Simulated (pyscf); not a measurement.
H₂C⁺–CH=CH–CH₃ → H₃C–C⁺=CH–CH₃, a hydrogen shift (singlet surface; C–H broken, C–H formed). Optimised with ωB97X-D3(BJ)/def2-SVP in PySCF. MP2 and CC: frozen core, UHF for open shells. ΔMP2 is the change of the MP2 total energy from the triple- to the quadruple-zeta basis. Energies in eV from the reactant's lowest minimum found.

Small-basis levels: PySCF, no dispersion term, spherical d functions. 

### Question
Quick B3LYP/LANL2DZ single points give ΔE‡ = 1.89 eV and ΔE = +0.92 eV. What does CCSD(T)/def2-TZVPP + ΔMP2(QZVPP) give, and how far is the quick result from it?

### Answer
CCSD(T)/def2-TZVPP + ΔMP2(QZVPP) gives ΔE‡ = 1.61 eV and ΔE = +0.83 eV. B3LYP/LANL2DZ lies 0.28 eV over it in the barrier and 0.10 eV over it in the reaction energy, so on this step it does not hold to within 0.13 eV. CCSD(T)/def2-TZVPP + ΔMP2(QZVPP) has limits of its own. On the reactant side the descent ends in the cis isomer of the cation, 0.13 eV over the lowest minimum found (the trans isomer) and 1.50 eV under the saddle at ωB97X-D3(BJ). This is the saddle that the search found; another between the same sides may lie lower. The CCSD(T) − MP2 part came from the unnamed code, without density fitting, on the same reference.
